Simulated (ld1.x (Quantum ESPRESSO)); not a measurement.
## Am (Z = 95): PAW pseudisation with LDA (PZ), scalar-relativistic reference atom.

- Element: Am
- Generator: ld1.x (Quantum ESPRESSO) 7.5
- Type: PAW
- Functional: LDA (PZ)
- Relativity: scalar-relativistic
- Frozen core: [Xe] 4f14 5d10
- Valence charge: 17
- Reference configuration: 5f7 6s2 6p6 6d1 7s1 7p0
- Partial waves: 6s (bound): rcut 2.05, rcutus 2.75 bohr; 7s (bound): rcut 2.05, rcutus 2.75 bohr; 6p (bound): rcut 2.50, rcutus 3.15 bohr; 7p (bound, empty): rcut 2.50, rcutus 3.15 bohr; 6d (bound): rcut 2.10, rcutus 2.70 bohr; 6d channel at 0.3 Ry: rcut 2.10, rcutus 2.70 bohr; 5f (bound): rcut 0.90, rcutus 1.00 bohr; 5f channel at 0.15 Ry: rcut 0.90, rcutus 1.00 bohr
- Local potential: all-electron potential smoothed inside 2.35 bohr (lloc = -2)
- Core correction: Bessel-smoothed model core inside 0.95 bohr
- Augmentation charge: PSQ, inside the norm-conserving radii

Poles of the logarithmic derivatives, all-electron (AE) and pseudo (PS). s: poles at -3.7, 1.3 (AE) and -3.7, -2.3, 1.2 (PS) Ry. p: poles at -1.6, 2.7 (AE) and -1.6, 1.1 (PS) Ry. d: poles at 0.6, 4.9 (AE) and 0.6, 4.6 (PS) Ry. f: poles at -0.1, 3.0 (AE) and -0.1, 3.0 (PS) Ry. Test radius 3.41 bohr.

- Largest excitation error: +44 meV (all-electron minus pseudo) for 5f7 6s2 6p6 6d0 7s0 7p2, out of 7 test configurations
- Lowest eigenvalue of the overlap operator: -0.29 (s channel); it is negative, so in a basis up to 400 Ry S is not positive definite and the file is unfit for use
- Density cutoff estimated by the generator: 715 Ry

The ghost test of this file was not conclusive. Its overlap operator is not positive definite in a basis up to 400 Ry (lowest eigenvalue s -0.29), so the file is unfit for use: the generalised eigenproblem breaks down once the basis is large enough, and its test numbers describe a broken file.

The run behind this needed 3.7 s (wall time) on one thread (processor not recorded).
